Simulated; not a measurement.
Values are calculated unless marked as measured or tabulated.
As3+, 30 electrons, occupied as [Ar] 3d10 4f2 (not the ground configuration). Code: a radial shooting solver on a logarithmic mesh with Libxc functionals. Model: Dirac Kohn-Sham, PBE, spin-unpolarised, spherical densities, point nucleus; open shells fill j = l - 1/2 first.

X-ray form factor f0, the Fourier transform of the density (f0(0) = 30):

sin(theta)/lambda (1/angstrom)  f0 (electrons)
0.05                                    29.311
0.1                                     27.882
0.15                                    26.548
0.2                                     25.387
0.25                                    24.183
0.3                                     22.847
0.4                                     19.941
0.5                                     17.087
0.6                                     14.543
0.8                                     10.718
1                                        8.402
1.25                                     6.828
1.5                                      5.924
2                                        4.607

Run time: the run behind this took 0.1 s of wall time on one thread of Arm Neoverse V2. The host was shared with other jobs, which can slow a run.
